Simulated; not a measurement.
One change: `[SiH3][SiH]1CO[SiH2]1` becomes `Cl[SiH]1CO[SiH2]1`.

PBE0-D4/def2-TZVP geometries, multiplicity 1.

```
                                          property  `[SiH3][SiH]1CO[SiH2]1`
size of the dipole moment (ωB97M-V/def2-TZVPP) / D                     1.37
           HOMO–LUMO gap (ωB97M-V/def2-TZVPP) / eV                    10.58
  size of the dipole moment (B3LYP/def2-TZVPP) / D                     1.34
               HOMO energy (B3LYP/def2-TZVPP) / eV                    -7.34
             HOMO–LUMO gap (B3LYP/def2-TZVPP) / eV                     6.51
             HOMO energy (ωB97M-V/def2-TZVPP) / eV                    -9.53
```

(1) What does the change do to each property? (An estimate is asked.)

## Answers

(1) Computed: 
```tsv
property	`Cl[SiH]1CO[SiH2]1`	shift
size of the dipole moment (ωB97M-V/def2-TZVPP) / D	0.78	-0.59
HOMO–LUMO gap (ωB97M-V/def2-TZVPP) / eV	10.83	0.25
size of the dipole moment (B3LYP/def2-TZVPP) / D	0.77	-0.57
HOMO energy (B3LYP/def2-TZVPP) / eV	-7.55	-0.21
HOMO–LUMO gap (B3LYP/def2-TZVPP) / eV	6.71	0.20
HOMO energy (ωB97M-V/def2-TZVPP) / eV	-9.77	-0.24
```

Dipoles are sizes alone; their direction can turn.

B3LYP here is the variant with VWN-RPA as its local correlation; programs differ in this.

Positive LUMOs are unbound, so they and the gaps depend on the basis.

Wall times of runs on species here (10 to 13 atoms): PBE0-D4/def2-TZVPP single point (2 runs), 4.2 to 4.6 s each; wB97M-V/def2-TZVPP single point (2 runs), 14 to 17 s each; PBE0-D4/def2-TZVP relaxation (2 runs), 46 to 47 s each. They ran on 4 threads of Arm Neoverse V1. The hosts were shared, so the times are rough. The program was a development build.
